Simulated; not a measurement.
Results of a calculation; reference values are marked as such.
Task: Coulomb parameter of the 6d shell of the bohrium ion Bh2+ in the model configuration [Rn] 5f14 6d3.5 7s1.5, as a second difference U = [E(n + 0.5) + E(n - 0.5) - 2 E(n)] / (0.5)^2 with all orbitals relaxed. "Bare": the charge of the atom changes with n. "Screened": the 7s shell takes up the change at fixed total charge, which measures U(6d,6d) + U(7s,7s) - 2 U(6d,7s). Level of theory: scalar-relativistic Kohn-Sham, SCAN, spin-unpolarised, spherical densities, finite nucleus; meta-GGA in the generalised Kohn-Sham scheme; Fermi nuclear charge, rms radius 5.97 fm (estimated from 0.836 A^(1/3) + 0.57 fm) (a radial shooting solver on a logarithmic mesh with Libxc functionals). Estimate both.

Result: U(bare) = 10.394 eV, U(screened by 7s) = 0.285 eV, against the Slater integral F0(6d,6d) = 12.691 eV with frozen orbitals.

Time and hardware: 5 timed runs behind this needed 0.13 to 0.14 s of wall time each (median 0.13 s), on one thread (processor not recorded).
